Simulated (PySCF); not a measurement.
H₄BFO, singlet, geometry from GFN2-xTB; HF/6-31G, polarisability (PySCF).

Here is a job for PySCF.
```python
from pyscf import gto, scf
from pyscf.prop import polarizability

mol = gto.M(
    atom='''
B    -0.697773    0.194220    0.158520
H    -0.965587    0.446112    1.282708
H    -1.555931   -0.158565   -0.575021
F     0.163871    1.105959   -0.412056
O     0.351780   -1.149311    0.262305
H     1.086922   -0.777133    0.766927
H     0.634384   -1.240657   -0.657143
''',
    basis='6-31g',
    charge=0,
    spin=0,
    verbose=4,
)

mf = scf.RHF(mol)
mf.kernel()
alpha = mf.Polarizability().polarizability()[2, 2]
print('alpha_zz =', alpha)
```

**Question.** Predict the main parts of the log of this PySCF run.

**Answer.** 
```
site-packages/pyscf/prop/efg/rhf.py:45: UserWarning: Module EFG is under testing
  warnings.warn('Module EFG is under testing')
site-packages/pyscf/prop/efg/dhf.py:30: UserWarning: Module EFG is under testing
  warnings.warn('Module EFG is under testing')
site-packages/pyscf/prop/zfs/uhf.py:40: UserWarning: Module ZFS is under testing
  warnings.warn('Module ZFS is under testing')
site-packages/pyscf/prop/gtensor/uhf.py:43: UserWarning: Module g-tensor is under testing
  warnings.warn('Module g-tensor is under testing')
site-packages/pyscf/prop/gtensor/uks.py:41: UserWarning: Module g-tensor is under testing
  warnings.warn('Module g-tensor is under testing')
site-packages/pyscf/prop/hfc/uks.py:35: UserWarning: Module HFC is under testing
  warnings.warn('Module HFC is under testing')
site-packages/pyscf/prop/magnetizability/rhf.py:39: UserWarning: Module magnetizability is under testing
  warnings.warn('Module magnetizability is under testing')
site-packages/pyscf/prop/magnetizability/uhf.py:37: UserWarning: Module magnetizability is under testing
  warnings.warn('Module magnetizability is under testing')
site-packages/pyscf/prop/magnetizability/rks.py:37: UserWarning: Module magnetizability is under testing
  warnings.warn('Module magnetizability is under testing')
site-packages/pyscf/prop/magnetizability/uks.py:39: UserWarning: Module magnetizability is under testing
  warnings.warn('Module magnetizability is under testing')
site-packages/pyscf/prop/polarizability/uhf.py:34: UserWarning: Module polarizability is under testing
  warnings.warn('Module polarizability is under testing')
site-packages/pyscf/prop/polarizability/rks.py:29: UserWarning: Module polarizability is under testing
  warnings.warn('Module polarizability is under testing')
site-packages/pyscf/prop/polarizability/uks.py:29: UserWarning: Module polarizability is under testing
  warnings.warn('Module polarizability is under testing')
PySCF version 2.14.0

[INPUT] verbose = 4
[INPUT] num. atoms = 7
[INPUT] num. electrons = 26
[INPUT] charge = 0
[INPUT] spin (= nelec alpha-beta = 2S) = 0
[INPUT] symmetry False subgroup None
[INPUT] Mole.unit = angstrom
[INPUT] Symbol           X                Y                Z      unit          X                Y                Z       unit  Magmom
[INPUT]  1 B     -0.697773000000   0.194220000000   0.158520000000 AA   -1.318599867116   0.367022607913   0.299559385266 Bohr   0.0
[INPUT]  2 H     -0.965587000000   0.446112000000   1.282708000000 AA   -1.824694979440   0.843029500882   2.423966817789 Bohr   0.0
[INPUT]  3 H     -1.555931000000  -0.158565000000  -0.575021000000 AA   -2.940283458721  -0.299644422942  -1.086632205874 Bohr   0.0
[INPUT]  4 F      0.163871000000   1.105959000000  -0.412056000000 AA    0.309671309759   2.089959614998  -0.778672987984 Bohr   0.0
[INPUT]  5 O      0.351780000000  -1.149311000000   0.262305000000 AA    0.664767856099  -2.171883021950   0.495684611104 Bohr   0.0
[INPUT]  6 H      1.086922000000  -0.777133000000   0.766927000000 AA    2.053984898765  -1.468568532362   1.449281987534 Bohr   0.0
[INPUT]  7 H      0.634384000000  -1.240657000000  -0.657143000000 AA    1.198812017806  -2.344501944525  -1.241820294675 Bohr   0.0

nuclear repulsion = 74.996671248339
number of shells = 23
number of NR pGTOs = 82
number of NR cGTOs = 35
basis = 6-31g
ecp = {}

******** <class 'pyscf.scf.hf.RHF'> ********
method = RHF
initial guess = minao
damping factor = 0
level_shift factor = 0
DIIS = <class 'pyscf.scf.diis.CDIIS'>
diis_start_cycle = 1
diis_space = 8
diis_damp = 0
SCF conv_tol = 1e-09
SCF conv_tol_grad = None
SCF max_cycles = 50
direct_scf = True
direct_scf_tol = 1e-13
Set gradient conv threshold to 3.16228e-05
Initial guess from minao.
init E= -201.390961893066
  HOMO = -0.344131301334022  LUMO = 0.101391335857817  gap/eV = 12.12329
cycle= 1 E= -201.213640537477  delta_E= 0.177  |g|= 0.515  |ddm|= 1.94
  HOMO = -0.42003387808354  LUMO = 0.138994570961357  gap/eV = 15.21194
cycle= 2 E= -201.264640859062  delta_E= -0.051  |g|= 0.273  |ddm|= 0.567
  HOMO = -0.440436831194517  LUMO = 0.143162171590366  gap/eV = 15.88054
cycle= 3 E= -201.27653628987  delta_E= -0.0119  |g|= 0.0413  |ddm|= 0.192
  HOMO = -0.44011081260042  LUMO = 0.151473142833968  gap/eV = 16.09782
cycle= 4 E= -201.277174800928  delta_E= -0.000639  |g|= 0.00693  |ddm|= 0.0541
  HOMO = -0.441554732670051  LUMO = 0.151846927022608  gap/eV = 16.14728
cycle= 5 E= -201.277198328899  delta_E= -2.35e-05  |g|= 0.00308  |ddm|= 0.0118
  HOMO = -0.441630930799652  LUMO = 0.151602866602262  gap/eV = 16.14271
cycle= 6 E= -201.27720128026  delta_E= -2.95e-06  |g|= 0.000726  |ddm|= 0.00361
  HOMO = -0.441553011868652  LUMO = 0.15168739817234  gap/eV = 16.14289
cycle= 7 E= -201.277201500511  delta_E= -2.2e-07  |g|= 0.000118  |ddm|= 0.00116
  HOMO = -0.441585885073104  LUMO = 0.151694736952026  gap/eV = 16.14399
cycle= 8 E= -201.277201508858  delta_E= -8.35e-09  |g|= 1.78e-05  |ddm|= 0.000244
  HOMO = -0.441581452009397  LUMO = 0.151696068506572  gap/eV = 16.14390
cycle= 9 E= -201.27720150905  delta_E= -1.92e-10  |g|= 3.51e-06  |ddm|= 3.38e-05
  HOMO = -0.441581635050296  LUMO = 0.151695799129991  gap/eV = 16.14390
Extra cycle  E= -201.277201509057  delta_E= -6.65e-12  |g|= 1.49e-06  |ddm|= 5.66e-06
converged SCF energy = -201.277201509057
Isotropic polarizability 15.7395871513
Polarizability anisotropy 4.49272766657
alpha_zz = 17.863597981024665
```
